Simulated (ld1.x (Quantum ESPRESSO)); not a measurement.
## PBE PAW dataset for berkelium, fully relativistic all-electron reference.

Bk, PAW, made with ld1.x (Quantum ESPRESSO) 7.5 (PBE, fully relativistic). Core [Xe] 4f14, reference 5d10 5f9 6s2 6p6 6d0 7s2 7p0. Waves: 6s (bound): rcut 2.00, rcutus 2.10 bohr; 7s (bound): rcut 2.00, rcutus 2.10 bohr; 6p (bound): rcut 2.35, rcutus 2.75 bohr; 7p (bound, empty): rcut 2.35, rcutus 2.75 bohr; 5d (bound): rcut 1.05, rcutus 1.20 bohr; 6d (bound, empty): rcut 1.05, rcutus 1.20 bohr; 5f (bound): rcut 0.75, rcutus 1.05 bohr; 5f channel at 5.1 Ry: rcut 0.75, rcutus 1.05 bohr. Local part: all-electron potential smoothed inside 2.50 bohr (lloc = -2). Core correction: Bessel-smoothed model core inside 0.55 bohr. Augmentation charge: PSQ, inside the norm-conserving radii.

Open shells are filled in proportion to 2j + 1 (rel_dist='average').

Calculated quality:

| Property | Result |
| --- | --- |
| Configuration tests | test run stopped at test 2 of 7 (negative rho), 1 before it not solved; not counted: 5d10 5f9 6s2 6p6 6d0 7s1 7p0 (pseudo-atom not self-consistent, printed error -5249 eV) |
| Density cutoff estimated by the generator | 1258 Ry |

The ghost test of this file was not conclusive.

Generation and tests took about 5.2 s on one core of a shared server CPU.
